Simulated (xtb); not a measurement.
xtb input:

```bash
xtb mol.xyz --gfn 2 --ohess tight --chrg 0 --uhf 1
```
mol.xyz:
```
2

Si     0.07239167    -0.06215491    -0.72356615
H     -0.08334414     0.06933084     0.72269140
```

What final total energy does it print?

-2.11368 Eh (GFN2-xTB).
